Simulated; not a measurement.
Species: Bk V. Configuration: [Rn] 5f7.

All-electron calculation, non-relativistic Kohn-Sham, r2SCAN, spin-polarised, spherical densities, point nucleus; open shells are filled with parallel spins first (spin-orbit coupling, left out, can overturn this in heavy ions); meta-GGA in the generalised Kohn-Sham scheme; relativity is left out, which matters for an element this heavy. Program: a radial shooting solver on a logarithmic mesh with Libxc functionals.

Energy parts (eV):
part                       energy
total                  -791906.00
kinetic                 791758.00
electron-nucleus      -1874656.15
Hartree                 303897.73
exchange-correlation    -12905.59

Orbitals (lengths in bohr, moments of r in powers of bohr; <r^-3> diverges for s and p1/2):
orbital	occ.	eigenvalue (eV)	<r^-3>	<r^4>
1s up	1	-112284.0	-	2.651e-07
1s down	1	-112284.0	-	2.651e-07
2s up	1	-19756.11	-	0.00004111
2s down	1	-19756.06	-	0.00004111
2p up	3	-19143.31	33190	0.00002542
2p down	3	-19143.28	33190	0.00002541
3s up	1	-5110.895	-	0.001299
3s down	1	-5108.857	-	0.001299
3p up	3	-4808.360	7614	0.001122
3p down	3	-4806.530	7617	0.001122
3d up	5	-4243.739	1391	0.0007088
3d down	5	-4242.466	1391	0.0007084
4s up	1	-1364.597	-	0.02400
4s down	1	-1364.337	-	0.02397
4p up	3	-1221.571	2024	0.02444
4p down	3	-1221.209	2023	0.02440
4d up	5	-954.7333	341.8	0.02475
4d down	5	-954.0978	341.5	0.02470
4f up	7	-584.4208	90.53	0.02345
4f down	7	-583.0718	90.46	0.02334
5s up	1	-337.5346	-	0.4022
5s down	1	-331.5457	-	0.3964
5p up	3	-279.9905	497.0	0.4768
5p down	3	-273.7030	504.8	0.4705
5d up	5	-178.2205	71.84	0.7311
5d down	5	-171.4464	72.98	0.7299
5f up	7	-58.6763	11.54	2.745
5f down	0	-52.1330	11.28	3.221
6s up	1	-80.3427	-	8.712
6s down	1	-76.9424	-	9.659
6p up	3	-62.8545	90.54	12.76
6p down	3	-60.2445	81.71	14.17

The highest occupied level is 5f up at -58.676 eV. Summed over all electrons, <r^2> = 48.20 bohr^2, which gives a Langevin (diamagnetic) susceptibility term of -38.2 x 10^-6 cm^3/mol. The density falls to 0.001 e/bohr^3 at r = 3.32 bohr. Virial ratio -V/T = 2.00019. The electron density at the nucleus is 6.599e+05 e/bohr^3. Spin moment in Bohr magnetons: 7.

Timing: the run behind this took 0.44 s (wall time) on one thread (processor not recorded).
